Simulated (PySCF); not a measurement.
BF$_{2}$, charge +1, singlet, at a GFN2-xTB geometry (a state made from the parent by changing its charge). Base run: B3LYP/6-31G* (PySCF).

Input for PySCF:
```python
from pyscf import gto, scf, dft

mol = gto.Mole()
mol.atom = '''
    F    -0.00000000   -0.00000000   -1.21895791
    B     0.00000000    0.00000000    0.00000000
    F     0.00000000    0.00000000    1.21895791
'''
mol.basis = '6-31g*'
mol.charge = 1
mol.verbose = 4
mol.build()

mf = dft.RKS(mol)
mf.xc = 'b3lyp'
mf.kernel()
```

The base run was repeated with changes; each row names its change, and settings that it needs were set with it.

```csv
change,ΔE vs base (mEh),fitting functions
base,0.000,-
auxbasis = def2-tzvp-ri,-0.050,228
auxbasis = def2-universal-jkfit,-0.022,229
auxbasis = even-tempered beta=3.0,-0.186,239
auxbasis = def2-svp-ri,-9.113,144
auxbasis = even-tempered beta=2.0,-0.028,369
auxbasis = cc-pvtz-jkfit,0.012,237
"exchange = seminumerical (SGX) (with mf = sgx.sgx_fit(mf, auxbasis='def2-universal-jfit'); with mf.with_df.dfj = True)",-0.069,147
auxbasis = default (with mf = mf.density_fit()),0.046,210
only_dfj = on; auxbasis = def2-universal-jfit,-0.066,147
```

A fitting set is made for a task (jfit for Coulomb, jkfit for Coulomb and exchange, ri for correlation) and for a family of orbital bases.
